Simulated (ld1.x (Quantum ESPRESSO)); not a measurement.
# Scattering properties, PAW potential for tin

tin, PAW, made with ld1.x (Quantum ESPRESSO) 7.5 (Wu–Cohen, scalar-relativistic). Core [Kr], reference 4d10 5s2 5p2. Waves: 5s (bound): rcut 1.60, rcutus 2.05 bohr; 5s channel at -0.4 Ry: rcut 1.60, rcutus 2.05 bohr; 5p (bound): rcut 2.15, rcutus 2.95 bohr; 5p channel at 0.4 Ry: rcut 2.15, rcutus 2.95 bohr; 4d (bound): rcut 1.60, rcutus 1.80 bohr; 4d channel at 1.5 Ry: rcut 1.60, rcutus 1.80 bohr. Local part: all-electron potential smoothed inside 2.70 bohr (lloc = -1). Core correction: Bessel-smoothed model core, default radius (core density twice the valence density). Augmentation charge: BESSEL, radius 1.50 bohr.

The phase is arctan(r·u′/u) with u = r·R(r), unwrapped; energies in Ry, scanned from -4 to 5 Ry. A pole is an energy at which the radial function vanishes at the test radius. The pseudo phase is shifted by a multiple of π to meet the all-electron one at the reference energy, and phase errors are pseudo minus all-electron; the curves can meet again beyond the range given. Levels narrower than the energy grid can be missing from the lists of poles.

```csv
channel,radius (bohr),reference energy (Ry),"poles, all-electron","poles, pseudo",unbroken range about the reference energy with phases within 0.05 rad,phase error 1 Ry above the reference energy (rad)
s,3.22,-0.78,"-0.29, 4.72","-0.29, 3.82",below 1.8,-0.000
p,3.22,-0.27,0.64,"0.64, 4.65",below 2.4,-0.000
d,3.22,-1.89,"-1.88, 2.28","-1.88, 2.28",below 4.4,+0.000
```

Phases in the d channel:

```json
{"E (Ry)": "-4.00", "all-electron": "1.415", "pseudo": "1.415"}
{"E (Ry)": "-3.52", "all-electron": "1.404", "pseudo": "1.404"}
{"E (Ry)": "-3.04", "all-electron": "1.390", "pseudo": "1.390"}
{"E (Ry)": "-2.56", "all-electron": "1.371", "pseudo": "1.371"}
{"E (Ry)": "-2.08", "all-electron": "1.327", "pseudo": "1.327"}
{"E (Ry)": "-1.60", "all-electron": "-1.788", "pseudo": "-1.788"}
{"E (Ry)": "-1.12", "all-electron": "-1.840", "pseudo": "-1.840"}
{"E (Ry)": "-0.64", "all-electron": "-1.909", "pseudo": "-1.908"}
{"E (Ry)": "-0.16", "all-electron": "-2.043", "pseudo": "-2.043"}
{"E (Ry)": "0.32", "all-electron": "-2.446", "pseudo": "-2.445"}
{"E (Ry)": "0.80", "all-electron": "-3.778", "pseudo": "-3.777"}
{"E (Ry)": "1.28", "all-electron": "-4.425", "pseudo": "-4.425"}
{"E (Ry)": "1.76", "all-electron": "-4.613", "pseudo": "-4.613"}
{"E (Ry)": "2.24", "all-electron": "-4.706", "pseudo": "-4.706"}
{"E (Ry)": "2.72", "all-electron": "-4.773", "pseudo": "-4.773"}
{"E (Ry)": "3.20", "all-electron": "-4.840", "pseudo": "-4.839"}
{"E (Ry)": "3.68", "all-electron": "-4.933", "pseudo": "-4.928"}
{"E (Ry)": "4.16", "all-electron": "-5.129", "pseudo": "-5.108"}
{"E (Ry)": "4.64", "all-electron": "-5.951", "pseudo": "-5.794"}
```

Timing: the calculation behind this took 1.6 s on one thread (processor not recorded).
